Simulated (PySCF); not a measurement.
# Finite-field polarisability of Pd⁺ (palladium, charge +1)

[Kr] 4d9, 2D determinant. Computed with PySCF 2.14 in aug-cc-pwCVDZ-PP with ECP28MDF, with scalar relativity through the core potential. Frozen: 4s2 4p6. Energy changes in a uniform field (μhartree):

```csv
axis,F (au),HF,MP2,CCSD,CCSD(T)
x,0.0047,-97.967,-105.301,-103.480,-105.631
x,0.0094,-392.311,-422.091,-414.761,-423.455
z,0.0045,-98.855,-106.867,-104.889,-107.357
z,0.009,-395.608,-427.725,-419.798,-429.699
```

By symmetry the remaining axis equals x.

(1) Derive α along x at CCSD(T) from the two fields.

(2) And the mean polarisability at each level?

A double-zeta set is small for polarisabilities.

Answers

(1) With ΔE = −αF²/2 − γF⁴/24, α = −(16 ΔE(F) − ΔE(2F))/(6F²) = 9.557 bohr³.

(2) The components xx, yy, zz at CCSD(T) are 9.557, 9.557, 10.60, the third axis being equal by symmetry to one of the two computed. Means: HF 9.165, MP2 9.869, CCSD 9.694, CCSD(T) 9.905 bohr³.
